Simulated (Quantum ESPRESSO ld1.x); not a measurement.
Input file for ld1.x (Quantum ESPRESSO 7.5):

```
 &input
    atom='U',
    iswitch=1,
    rel=2,
    dft='PBESOL',
    config='1s1.25 2s2 2p6 3s2 3p6 3d10 4s2 4p6 4d10 4f5',
    rel_dist='energy',
    verbosity='high',
    lsmall=.true.,
    prefix='ld1',
    max_out_wfc=37,
    file_charge='ld1.rho',
 /
```

Command: `OMP_NUM_THREADS=1 ld1.x < ld1.in > ld1.out`

It prints:

```
     Program LD1 v.7.5 starts

     --------------------------- All-electron run ----------------------------

     dirac relativistic calculation

     atomic number is 92.00
     dft =PBESOL   lsd =0 sic =0 latt =0  beta=0.20 tr2=1.0E-14
     Exchange-correlation= PBESOL
                           (   1   4  10   8   0   0   0)
     mesh =2141 r(mesh) =  99.30654 a.u. xmin = -8.00 dx = 0.00800
     1 Ry =  13.60569312 eV, c = 137.03599908

     n l j   nl                  e(Ry)          e(Ha)          e(eV)
     Spin orbit split results
     1 0 0.5 1S 1( 1.25)   -8722.112906500   -4361.056453250-118670.3915899
     2 0 0.5 2S 1( 2.00)   -1741.035813516    -870.517906758 -23687.9989948
     2 1 0.5 2P 1( 2.00)   -1690.272359166    -845.136179583 -22997.3270131
     2 1 1.5 2P 1( 4.00)   -1400.892621393    -700.446310696 -19060.1151049
     3 0 0.5 3S 1( 2.00)    -533.342888977    -266.671444488  -7256.4996767
     3 1 0.5 3P 1( 2.00)    -508.898640448    -254.449320224  -6923.9187326
     3 1 1.5 3P 1( 4.00)    -441.443992011    -220.721996005  -6006.1514863
     3 2 1.5 3D 1( 4.00)    -401.100446047    -200.550223023  -5457.2495804
     3 2 2.5 3D 1( 6.00)    -387.269845868    -193.634922934  -5269.0746787
     4 0 0.5 4S 1( 2.00)    -219.025041687    -109.512520843  -2979.9875034
     4 1 0.5 4P 1( 2.00)    -207.785531014    -103.892765507  -2827.0661704
     4 1 1.5 4P 1( 4.00)    -187.890220627     -93.945110314  -2556.3766827
     4 2 1.5 4D 1( 4.00)    -169.661786947     -84.830893474  -2308.3662079
     4 2 2.5 4D 1( 6.00)    -165.721753061     -82.860876530  -2254.7593160
     4 3 2.5 4F 1( 5.00)    -142.837556576     -71.418778288  -1943.4039612
     4 3 3.5 4F 1( 0.00)    -141.679036577     -70.839518288  -1927.6414936
     Averaged results
     1 0     1S 1( 1.25)   -8722.112906500   -4361.056453250-118670.3915899
     2 0     2S 1( 2.00)   -1741.035813516    -870.517906758 -23687.9989948
     2 1     2P 1( 6.00)   -1497.352533984    -748.676266992 -20372.5190743
     3 0     3S 1( 2.00)    -533.342888977    -266.671444488  -7256.4996767
     3 1     3P 1( 6.00)    -463.928874823    -231.964437412  -6312.0739017
     3 2     3D 1(10.00)    -392.802085940    -196.401042970  -5344.3446394
     4 0     4S 1( 2.00)    -219.025041687    -109.512520843  -2979.9875034
     4 1     4P 1( 6.00)    -194.521990756     -97.260995378  -2646.6065119
     4 2     4D 1(10.00)    -167.297766615     -83.648883308  -2276.2020727
     4 3     4F 1( 5.00)    -142.175545148     -71.087772574  -1934.3968369

     final scf error:  3.5E-15 reached in  37 iterations

     Etot =  -47656.545786 Ry,  -23828.272893 Ha, -648400.337266 eV

     Ekin =   58068.025197 Ry,   29034.012598 Ha,  790055.731084 eV
     Encl = -117733.610493 Ry,  -58866.805247 Ha,-1601847.374632 eV
     Eh   =   12753.018983 Ry,    6376.509491 Ha,  173513.662669 eV
     Exc  =    -743.979472 Ry,    -371.989736 Ha,  -10122.356387 eV

     normalization and overlap integrals

     s(1S/1S) =  1.000000  <r> =   0.0136  <r2> =    0.0003  r(max) =   0.0081
     LC norm =  0.87177219 + SC norm =  0.12822781 =  1.00000000
     s(1S/2S) = -0.000000
     s(1S/3S) = -0.000000
     s(1S/4S) =  0.000000
     s(2S/2S) =  1.000000  <r> =   0.0561  <r2> =    0.0038  r(max) =   0.0481
     LC norm =  0.96955372 + SC norm =  0.03044628 =  1.00000000
     s(2S/3S) =  0.000000
     s(2S/4S) = -0.000000
     s(2P/2P) =  1.000000  <r> =   0.0453  <r2> =    0.0026  r(max) =   0.0350
     LC norm =  0.96934612 + SC norm =  0.03065388 =  1.00000000
     s(2P/3P) =  0.000000
     s(2P/4P) =  0.000000
     s(2P/2P) =  1.000000  <r> =   0.0555  <r2> =    0.0038  r(max) =   0.0434
     LC norm =  0.97408847 + SC norm =  0.02591153 =  1.00000000
     s(2P/3P) =  0.000000
     s(2P/4P) =  0.000000
     s(3S/3S) =  1.000000  <r> =   0.1453  <r2> =    0.0243  r(max) =   0.1351
     LC norm =  0.98943275 + SC norm =  0.01056725 =  1.00000000
     s(3S/4S) =  0.000000
     s(3P/3P) =  1.000000  <r> =   0.1362  <r2> =    0.0217  r(max) =   0.1257
     LC norm =  0.98946574 + SC norm =  0.01053426 =  1.00000000
     s(3P/4P) =  0.000000
     s(3P/3P) =  1.000000  <r> =   0.1542  <r2> =    0.0276  r(max) =   0.1429
     LC norm =  0.99083598 + SC norm =  0.00916402 =  1.00000000
     s(3P/4P) =  0.000000
     s(3D/3D) =  1.000000  <r> =   0.1328  <r2> =    0.0206  r(max) =   0.1097
     LC norm =  0.99095711 + SC norm =  0.00904289 =  1.00000000
     s(3D/4D) =  0.000000
     s(3D/3D) =  1.000000  <r> =   0.1381  <r2> =    0.0222  r(max) =   0.1142
     LC norm =  0.99130467 + SC norm =  0.00869533 =  1.00000000
     s(3D/4D) =  0.000000
     s(4S/4S) =  1.000000  <r> =   0.3040  <r2> =    0.1043  r(max) =   0.2959
     LC norm =  0.99577634 + SC norm =  0.00422366 =  1.00000000
     s(4P/4P) =  1.000000  <r> =   0.3000  <r2> =    0.1023  r(max) =   0.2889
     LC norm =  0.99585572 + SC norm =  0.00414428 =  1.00000000
     s(4P/4P) =  1.000000  <r> =   0.3300  <r2> =    0.1234  r(max) =   0.3205
     LC norm =  0.99633560 + SC norm =  0.00366440 =  1.00000000
     s(4D/4D) =  1.000000  <r> =   0.3200  <r2> =    0.1174  r(max) =   0.3055
     LC norm =  0.99650674 + SC norm =  0.00349326 =  1.00000000
     s(4D/4D) =  1.000000  <r> =   0.3284  <r2> =    0.1235  r(max) =   0.3129
     LC norm =  0.99662268 + SC norm =  0.00337732 =  1.00000000
     s(4F/4F) =  1.000000  <r> =   0.3023  <r2> =    0.1042  r(max) =   0.2583
     LC norm =  0.99692235 + SC norm =  0.00307765 =  1.00000000
     s(4F/4F) =  1.000000  <r> =   0.3060  <r2> =    0.1066  r(max) =   0.2603
     LC norm =  0.99696864 + SC norm =  0.00303136 =  1.00000000

     LC charge = 49.61564747 + SC charge =  0.63435253 = 50.25000000

     ------------------------ End of All-electron run ------------------------
```

Run on one thread of a shared host, so times are rough (Intel(R) Xeon(R) Processor @ 2.60GHz): 0.8 s of CPU time, 0.84 s wall, 37 iterations on 2141 mesh points.
